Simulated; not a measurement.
# Nudged elastic band run: HC₁₉O

input.yaml

```yaml
crystal:
  lattice:
    - [7.398, 0.0, 0.0]
    - [-3.699, 6.406856, 0.0]
    - [0.0, 0.0, 13.0]
  atoms:
    - { symbol: C, position: [0.00012928, 0.00431214, 0.07274807] }
    - { symbol: C, position: [0.22308604, 0.11579066, 0.07355431] }
    - { symbol: C, position: [0.00107188, 0.33804981, 0.08919621] }
    - { symbol: C, position: [0.2276348, 0.45084569, 0.07459868] }
    - { symbol: C, position: [-6.395e-05, 0.6715226, 0.07280121] }
    - { symbol: C, position: [0.2231967, 0.78227678, 0.073863] }
    - { symbol: C, position: [0.33431987, 0.0045145, 0.07351956] }
    - { symbol: C, position: [0.55678007, 0.11572676, 0.07335114] }
    - { symbol: C, position: [0.33541108, 0.3379352, 0.07255553] }
    - { symbol: C, position: [0.55681271, 0.44934322, 0.07054325] }
    - { symbol: C, position: [0.3359241, 0.6718369, 0.07257411] }
    - { symbol: C, position: [0.55725772, 0.78244123, 0.07043654] }
    - { symbol: C, position: [0.6682452, 0.00433236, 0.07253381] }
    - { symbol: C, position: [0.88835972, 0.11261004, 0.07471591] }
    - { symbol: C, position: [0.66691652, 0.33795458, 0.07254569] }
    - { symbol: C, position: [0.88741838, 0.45062417, 0.07460122] }
    - { symbol: C, position: [0.66759191, 0.67101441, 0.07001076] }
    - { symbol: C, position: [0.88929316, 0.7823684, 0.07065412] }
    - { symbol: C, position: [0.03340986, 0.38359756, 0.22304527] }
    - { symbol: H, position: [0.10513165, 0.55413809, 0.23513471] }
    - { symbol: O, position: [-0.01712471, 0.2489264, 0.28470971] }
magnetization:
  spin_polarized: true
basis:
  ecutwfc: 420.0
kpoints:
  mp_grid: { grid: [2, 2, 1] }
hamiltonian:
  xc: pbe
scf:
  occupations: { method: gaussian, width: 0.02 }
  lower_state_search: "off"
neb:
  images: 5
  f_tol: 0.05
  initial_path: idpp
  max_iterations: 42
  final_atoms:
    - { symbol: C, position: [0.00641395, 0.0148058, 0.06867974] }
    - { symbol: C, position: [0.22901373, 0.12610275, 0.06834531] }
    - { symbol: C, position: [0.0075654, 0.34915525, 0.06896169] }
    - { symbol: C, position: [0.22901789, 0.46000806, 0.07158542] }
    - { symbol: C, position: [0.00758467, 0.68163923, 0.06897631] }
    - { symbol: C, position: [0.22900094, 0.79221771, 0.07154158] }
    - { symbol: C, position: [0.33959523, 0.01363828, 0.06899752] }
    - { symbol: C, position: [0.55919473, 0.12038495, 0.06591565] }
    - { symbol: C, position: [0.33960914, 0.34915802, 0.06902945] }
    - { symbol: C, position: [0.5592165, 0.46203895, 0.06592849] }
    - { symbol: C, position: [0.3397523, 0.68150153, 0.0719852] }
    - { symbol: C, position: [0.56122867, 0.79222085, 0.07155095] }
    - { symbol: C, position: [0.67206293, 0.01365137, 0.06897094] }
    - { symbol: C, position: [0.89510937, 0.12610397, 0.06827346] }
    - { symbol: C, position: [0.67307878, 0.34815482, 0.04789996] }
    - { symbol: C, position: [0.9008358, 0.46205457, 0.06590201] }
    - { symbol: C, position: [0.67207698, 0.68163875, 0.06898225] }
    - { symbol: C, position: [0.89511949, 0.79221229, 0.06831113] }
    - { symbol: C, position: [0.0316985, 0.40312339, 0.3556036] }
    - { symbol: H, position: [-0.32696577, 0.34812104, -0.03895584] }
    - { symbol: O, position: [-0.0033618, 0.23819627, 0.37274599] }
  order_check: true
```

Command:

```bash
$ dft run input.yaml --threads 2 --pin off --max-ram 5120MiB --backend cpu --events-out ev --progress --plain --runs-dir out
```

Output, in part (warnings, iteration lines):

```
NEB end point (image 0): max|allowed force component| = 1.533e-2 eV/Å (the criterion of neb.relax_end_points is 1.000e-2)
NEB end point (image 6): max|allowed force component| = 3.942e-3 eV/Å (the criterion of neb.relax_end_points is 1.000e-2)
NEB iter   1: max|band force component| = 6.510e0 eV/Å  barrier→ = 15.6517 eV  barrier← = 15.2667 eV  Δτ_max = 0.2000 Å  (91 SCF iters)
NEB iter   2: max|band force component| = 6.101e0 eV/Å  barrier→ = 9.3751 eV  barrier← = 8.9901 eV  Δτ_max = 0.2000 Å  (66 SCF iters)
NEB iter   3: max|band force component| = 6.182e0 eV/Å  barrier→ = 5.3194 eV  barrier← = 4.9343 eV  Δτ_max = 0.2000 Å  (55 SCF iters)
NEB iter   4: max|band force component| = 4.205e0 eV/Å  barrier→ = 3.9640 eV  barrier← = 3.5790 eV  Δτ_max = 0.2000 Å  (51 SCF iters)
NEB iter   5: max|band force component| = 2.696e0 eV/Å  barrier→ = 2.8692 eV  barrier← = 2.4842 eV  Δτ_max = 0.2000 Å  (55 SCF iters)
NEB iter   6: max|band force component| = 1.546e0 eV/Å  barrier→ = 2.5353 eV  barrier← = 2.1503 eV  Δτ_max = 0.2000 Å  (53 SCF iters)
NEB iter   7: max|band force component| = 1.027e0 eV/Å  barrier→ = 1.9892 eV  barrier← = 1.6042 eV  Δτ_max = 0.2000 Å  (55 SCF iters)
NEB iter   8: max|band force component| = 8.186e-1 eV/Å  barrier→ = 1.7130 eV  barrier← = 1.3280 eV  Δτ_max = 0.2000 Å  (57 SCF iters)
[... lines left out ...]
Error: NEB band did not converge after 42 iterations: max|band force component| = 6.06e-1 eV/Å (threshold 5.0e-2); raise `neb.max_iterations` in a new run, which can start from the last band evaluated (`neb.initial_path`, with `crystal.atoms` and `neb.final_atoms` set to its first and last images), …
```

The run ended unconverged. The band didn't meet its force threshold, so its energies are provisional: the largest band force was still 0.61 eV/Å, and over the last iterations the top moved between 3.81 and 3.84 eV. Neighbouring images lie up to 3.1 Å apart, so the band is torn or far too coarse. Inner images lie below an end point, which means an intermediate or an end that isn't the lowest structure nearby. Limits of this set-up: coarse k mesh, slab without dipole correction.

Final band (atoms are numbered from 1 in the order of the input):

```
image  path coordinate (Å)  energy (eV)  C19–H20 (Å)  C15–H20 (Å)
    0                 0.00         0.00         1.11         3.51
    1                 3.15         0.37         2.48         2.81
    2                 6.29         3.81         3.76         1.50
    3                 8.14         0.37         4.68         2.00
    4                 9.99         0.37         4.85         1.99
    5                11.84         0.38         5.40         1.13
    6                13.69         0.39         5.70         1.13
```

Time of the run: 12 min on 2 threads of Intel(R) Xeon(R) 6975P-C (Granite Rapids) (shared host), peak memory 2.1 GiB.
